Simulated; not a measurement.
lutetium atom (Lu), doublet (typed; the unrestricted solution is spin-contaminated) (core potentials on Lu); R2SCAN/def2-SV(P).

A correct input:

The input:
Input:
```yaml
crystal:
  periodic: [false, false, false]
  atoms:
    - {symbol: Lu, position_ang: [0.00000000, 0.00000000, 0.00000000]}
basis:
  gaussian:
    orbitals: def2-SV_P_.json
hamiltonian:
  xc: r2scan
magnetization: {spin_polarized: true, initial_magnetization: 1}
```
The basis file holds def2-SV(P) in the JSON format of the Basis Set Exchange.

It converges to -1235.48003 Eh.

Edit:
```diff
 magnetization: {spin_polarized: true, initial_magnetization: 1}
+kpoints:
+  mp_grid: {grid: [1, 1, 1]}
```

Q: Predict the outcome of the edited job.

A: A plane-wave key was typed in a Gaussian-basis run. The program stops before any SCF cycle: `Error: invalid value for 'basis.gaussian': such a run doesn't read kpoints; remove what it names`.

Edit:
Input:
```diff
   gaussian:
-    orbitals: def2-SV_P_.json
+  orbitals: def2-SV_P_.json
 hamiltonian:
```

Q: What does the program do after this edit?

A: The block under gaussian lost its indent. The program stops before any SCF cycle: `Error: YAML parse error: error: line 6 column 11: 'gaussian:' is empty; name the basis at 'orbitals', or remove the key`.

Edit:
```diff
 magnetization: {spin_polarized: true, initial_magnetization: 1}
+total_charge: 0.5
```

Q: What happens when this is run?

A: The charge isn't a whole number. The program stops before any SCF cycle: `Error: invalid value for 'total_charge': a molecule in open space takes a whole number`.

Edit:
```diff
 crystal:
-  periodic: [false, false, false]
   atoms:
```

Q: What happens when this is run?

A: periodic was left out. The program stops before any SCF cycle: `Error: YAML parse error: error: line 2 column 3: crystal: missing field 'lattice' (a structure is typed as 'lattice' and 'atoms', a molecule's as 'atoms' in Å alone, or read from a run's directory, 'checkpoint')`.
